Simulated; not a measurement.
Reactions of C₂H₇NOSi (`C=NCO[SiH3]`).

Isolated molecules relaxed with PBE0-D4/def2-TZVP; ΔE leaves out vibrations. CCSD(T)/CBS adds triple-zeta CCSD(T) − MP2 to the extrapolated MP2 energy (def2 sets, frozen cores). This one scheme is used for every species. Functionals use def2-TZVPP. def2 core potentials past Kr. For As, I, Sb outer-core shells are correlated without core-valence functions, which leaves a few kJ/mol of doubt a bond. Scalar relativity is left out up to krypton. One conformer a species, not always the lowest.

```
                                                        reaction  ωB97M-V (eV)  PBE-D4 (eV)  MP2/CBS(def2) (eV)  PBE0-D4 (eV)  CCSD(T)/CBS(def2) (eV)
           `C=NCO[SiH3]` + `[SiH3]S` → `[SiH3]OC[SiH2]S` + `C=N`         -0.18        -0.14               -0.20         -0.14                   -0.18
                 `C=NCO[SiH3]` + `CNCS` → `CNCS[SiH3]` + `C=NCO`          0.25         0.06                0.21          0.12                    0.23
    `C=NCO[SiH3]` + `N[CH2][ZnH]` → `N[CH2][Zn][SiH3]` + `C=NCO`          0.77         0.49                0.81          0.59                    0.73
    `C=NCO[SiH3]` + `[CH3][SbH2]` → `[CH3][SbH][SiH3]` + `C=NCO`          0.61         0.41                0.54          0.45                    0.55
           `C=NCO[SiH3]` + `N[SiH3]` → `C=NCN[SiH3]` + `O[SiH3]`         -0.04        -0.05               -0.11         -0.05                   -0.08
               `C=NCO[SiH3]` + `C1CC1` → `[SiH3]C1CC1` + `C=NCO`          0.91         0.82                0.91          0.85                    0.90
`C=NCO[SiH3]` + `[SiH3]C[AsH2]` → `[SiH3]C[AsH][SiH3]` + `C=NCO`          0.68         0.50                0.65          0.54                    0.64
                        `C=NCO[SiH3]` + HI → `[SiH3]OCI` + `C=N`          0.15         0.07                0.01          0.13                    0.06
               `C=NCO[SiH3]` + `B1CN1` → `[SiH3]N1BC1` + `C=NCO`          0.21         0.19                0.18          0.19                    0.19
```

Largest T1 diagnostic: 0.014, for `N[CH2][Zn][SiH3]`.

Wall times of runs on species here (2 to 14 atoms): PBE-D4/def2-TZVPP single point (22 runs), 0.4 to 4.2 s each; PBE0-D4/def2-TZVPP single point (22 runs), 0.35 to 6 s each; B97M-V/def2-TZVPP single point (17 runs), 0.9 to 16 s each; PBE0-D4/def2-TZVP relaxation (22 runs), 2 to 89 s each; CCSD(T)/def2-TZVPP single point (20 runs), 0.8 s to 7.1 min each; PBE0-D4/def2-TZVP vibrational analysis (17 runs), 3.6 s to 4.9 min each. They ran on 2 to 4 threads of various AMD EPYC, Arm Neoverse and Intel Xeon processors (where recorded). Some hosts were shared, and the program was a development build.
